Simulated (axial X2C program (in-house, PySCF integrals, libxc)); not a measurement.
# Working with the constants of NhCl

A bond curve at the CCSD(T) level, 2c, was computed with an in-house relativistic program for diatomic molecules (basis Nh dyall-cv3z [14s16p11d8f1g], Cl dyall-av3z [9s8p3d2f] (cores contracted in-house)) for the state Ω = 0 (closed shell). Its fit gives Re = 2.5797 Å, ωe = 265.7 cm⁻¹, ωexe = 0.771 cm⁻¹ and αe = 3.235e-04 cm⁻¹; the masses are 286.0000 and 34.9689 u. Two-component means X2C with spin–orbit coupling and atomic mean-field Coulomb and Gaunt terms.

Correlated methods: 20 electrons correlated (number of frozen shells: Nh 6 s, 5 p, 3 d, 2 f; Cl 2 s, 1 p), 248 virtual spin orbitals or spinors in MP2, 110 natural virtuals in coupled cluster.

(1) Find the reduced mass, Be and the force constant.

(2) Where do the fundamental and the first overtone lie?

(3) A Morse curve ties αe to the other constants (Pekeris). How well does that hold?

(4) Estimate the centrifugal constant by the Kratzer relation.

(5) Give B0, the J = 1←0 line in GHz and the most populated J at 300 K (kT = 208.5 cm⁻¹).

The state is one determinant whose occupation by symmetry is held fixed; it was picked as the lowest of a PBE0 search that is not exhaustive. Coupled cluster ran in a truncated set of natural virtual spinors; the MP2 energy of the rest was added. (T) has no such correction and the atoms are truncated less, which lowers De at CCSD(T) by a hundredth of an eV or more.

Results:

(1) From the CCSD(T) values: μ = 31.1591 u. Be = 16.8576/(μ Re²) = 0.0813 cm⁻¹. k = 5.8918×10⁻⁷ μ ωe² = 1.3 mdyn/Å.

(2) ν(1←0) = ωe − 2ωexe = 264.2 cm⁻¹; ν(2←0) = 2ωe − 6ωexe = 526.8 cm⁻¹.

(3) αe(Morse) = 6Be²/ωe × (√(ωexe/Be) − 1) = 3.104e-04 cm⁻¹; the CCSD(T) curve gives 3.235e-04 cm⁻¹, a ratio of 0.96.

(4) D = 4Be³/ωe² = 3.04e-08 cm⁻¹.

(5) B0 = Be − αe/2 = 0.08113 cm⁻¹; 2B0 = 4.865 GHz; J(max) ≈ √(kT/2B0) − 1/2 = 35.3, so J = 35.

A run of the calculation behind this (2 atoms in its input) took 4 min of wall time on one thread of Intel Xeon at 2.3 GHz. The host was shared, so the time is rough.
